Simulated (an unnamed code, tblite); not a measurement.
Forces on Au(CO)Cl (AuCClO) at its PBE-D4/def2-TZVP geometry. Total charge 0; singlet.

In the def2 sets Au takes a core potential; there is no spin–orbit coupling. The xTB rows come from tblite.

GFN1-xTB (tblite), largest force 1.34 eV/Å:

```xyz
4
positions Å, forces eV/Å
Au   -0.411   -0.313   -0.424   -0.084   -0.059   -0.091
C     0.746    0.566    0.772    0.317    0.237    0.327
O     1.450    1.102    1.498   -0.824   -0.625   -0.850
Cl   -1.784   -1.354   -1.846    0.591    0.447    0.613
```

GFN2-xTB (tblite), largest force 1.63 eV/Å:

```
Au 0.022 0.020 0.019
C 0.630 0.476 0.652
O -1.003 -0.762 -1.035
Cl 0.351 0.265 0.365
```

PBE-D4/def2-TZVP (unnamed code), largest force 0.01 eV/Å:

```
Au 0.000 0.004 -0.003
C -0.007 -0.009 -0.006
O 0.007 0.006 0.008
Cl 0.000 -0.002 0.001
```

Run times: 3 timed runs behind this (inputs of 4 atoms) needed up to 0.8 s of wall time each, on 1 to 4 threads of Intel Xeon Platinum 8581C. The hosts were shared with other jobs. The unnamed code was a development build.
